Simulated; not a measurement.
Reactions of CH6ClFSi2, SMILES `C[Si](F)([SiH3])Cl`.

Computed with an electronic-structure code on PBE0-D4/def2-TZVP structures; ΔE is electronic, products minus reactants. CCSD(T)/CBS is the MP2 limit (def2-TZVPP, def2-QZVPP) plus CCSD(T) − MP2 in def2-TZVPP, frozen cores. This one scheme is used for every species. Double bonds are as drawn, so ΔE can hold a change between cis and trans. def2 core potentials past Kr. For Br, I outer-core shells are correlated without core-valence functions, which leaves a few kJ/mol of doubt a bond. Scalar relativity is left out up to krypton. Each species was taken in one conformer, which may not be the lowest. Close contacts that the SMILES don't draw, and that count in the energies: N···B 1.92 Å in `B/C=N\BO`; N···B 1.97 Å in `B/C=N\BF`.

Problem. Order these by ΔE at CCSD(T)/CBS, lowest first. (Estimate.)
A. `C[Si](F)([SiH3])Cl` + `C=C(I)BC` → `C[Si](F)(Cl)I` + `C=C([SiH3])BC`
B. `C[Si](F)([SiH3])Cl` + `B/C=N\BO` → `C[Si](O)([SiH3])Cl` + `B/C=N\BF`
C. `C[Si](F)([SiH3])Cl` + HBr → `F[Si]([SiH3])(Cl)Br` + CH₄
D. `C[Si](F)([SiH3])Cl` + `CI` → `[SiH3]I` + `C[Si](C)(F)Cl`

Solution. D (-1.53 eV), A (-1.27 eV), C (-0.98 eV), B (+0.27 eV).

Largest T1 diagnostic: 0.016, for `B/C=N\BF`.

Wall times of runs on species here (2 to 14 atoms): PBE0-D4/def2-TZVPP single point (13 runs), 0.25 to 6 s each; CCSD(T)/def2-TZVPP single point (13 runs), 0.55 s to 6 min each. They ran on 2 to 4 threads of various AMD EPYC, Arm Neoverse and Intel Xeon processors (where recorded). Some hosts were shared, and the program was a development build.
